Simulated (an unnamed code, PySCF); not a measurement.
C₄H₉BeBr, singlet, at a GFN2-xTB geometry (such geometries of metal compounds can be far from the true shape), with bond 2-1 at 1.4 times its length. Base run: PySCF with CASSCF(6,4)/STO-3G.

Here is a job for PySCF.
```python
from pyscf import gto, scf, mcscf
import numpy

mol = gto.Mole()
mol.atom = '''
    Be   -0.427653    1.877546   -0.270620
    Br   -1.011941    4.507049   -0.668343
    C    -0.044692    0.185386   -0.023050
    C    -1.209753   -0.741262   -0.425130
    C     1.177529   -0.254634   -0.854219
    C     0.284618   -0.131528    1.449601
    H    -0.931991   -1.783828   -0.260525
    H    -1.463960   -0.624895   -1.476855
    H    -2.101184   -0.535554    0.164167
    H     1.001083   -0.121512   -1.919787
    H     2.065896    0.312806   -0.583838
    H     1.388130   -1.311067   -0.678630
    H     1.142384    0.441510    1.796228
    H    -0.558149    0.091684    2.100835
    H     0.522375   -1.191039    1.559726
'''
mol.basis = 'sto-3g'
mol.charge = 0
mol.spin = 0
mol.verbose = 3
mol.build()

mf = scf.RHF(mol)
mf.kernel()
mc = mcscf.CASSCF(mf, 4, 6)
mc.fix_spin_(ss=0.0)
mc.kernel()
occ = numpy.linalg.eigvalsh(mc.fcisolver.make_rdm1(mc.ci, mc.ncas, mc.nelecas))[::-1]
ss = mc.fcisolver.spin_square(mc.ci, mc.ncas, mc.nelecas)[0]
print('natural occupations', occ.round(4), ' <S^2>', round(ss, 4))
```

Programs used: unnamed code, PySCF; a row that names a program was run with it.

Variants of this job, named by their change:

```csv
change,ΔE vs base (mEh),natural occupations,<S^2> of the state,outcome
base,0.000,2.00 2.00 1.90 0.10,0.00,converged
"code = unnamed; correction = SC-NEVPT2, all electrons",-227.9,-,-,converged
orbitals = fixed (CASCI); correction = SC-NEVPT2,-228.2,2.00 2.00 1.93 0.07,0.00,converged
start = MP2 natural orbitals,-,-,-,not converged
conv_tol = 1e-5,0.033,2.00 2.00 1.90 0.10,0.00,converged
"active space = 8 electrons, 9 orbitals",-40.343,1.99 1.98 1.97 1.90 0.10 0.02 0.02 0.01 0.01,0.00,converged
"active space = 2 electrons, 4 orbitals",25.514,2.00 0.00 0.00 0.00,0.00,converged
correction = SC-NEVPT2,-227.8,2.00 2.00 1.90 0.10,0.00,converged
solver = newton,-0.225,2.00 2.00 1.91 0.10,0.00,converged
"active space = 6 electrons, 5 orbitals",-5.087,1.99 1.99 1.90 0.10 0.01,0.00,converged
orbitals = fixed (CASCI),7.841,2.00 2.00 1.93 0.07,0.00,converged
```

Active orbitals are taken around the Fermi level unless the row says otherwise; CASSCF can end in different local minima, and two programs can end on different orbitals. State-averaged rows give the lowest state.
